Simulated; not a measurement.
Polarisability of the astatine ion At7+, [Xe] 4f14 5d10, at imaginary frequency. All-electron calculation, scalar-relativistic Kohn-Sham, PBE, spin-polarised, spherical densities, finite nucleus; Fermi nuclear charge, rms radius 5.5391 fm. Program: a radial shooting solver on a logarithmic mesh with Libxc functionals. Response by self-consistent Sternheimer equations with the Hartree and adiabatic LDA kernel, the relativistic mass of each level held fixed and spin-orbit coupling left out.

| w (hartree) | alpha1(iw) (bohr^3) | alpha2(iw) (bohr^5) |
|---|---|---|
| 0.00266 | 1.836 | 3.233 |
| 0.0143 | 1.836 | 3.233 |
| 0.0360 | 1.836 | 3.232 |
| 0.0697 | 1.835 | 3.227 |
| 0.118 | 1.833 | 3.216 |
| 0.186 | 1.827 | 3.192 |
| 0.280 | 1.816 | 3.141 |
| 0.413 | 1.792 | 3.045 |
| 0.605 | 1.745 | 2.875 |
| 0.892 | 1.651 | 2.605 |
| 1.35 | 1.474 | 2.228 |
| 2.12 | 1.169 | 1.758 |
| 3.59 | 0.7411 | 1.186 |
| 6.94 | 0.3268 | 0.5608 |
| 17.5 | 0.08650 | 0.1286 |

Static values: alpha1 = 1.836 bohr^3 (0.2721 angstrom^3; uncoupled 2.832), alpha2 = 3.234 bohr^5, alpha3 = 7.272 bohr^7. C6 = 7.471, C8 = 59.90, triple-dipole C9 = 9.854 atomic units. One-pole (London) frequency 4 C6 / (3 alpha1^2) = 2.954 hartree, against 4.529 for minus the highest occupied eigenvalue.

Run time: the run behind this took 2.9 s (wall time) on one thread (processor not recorded).
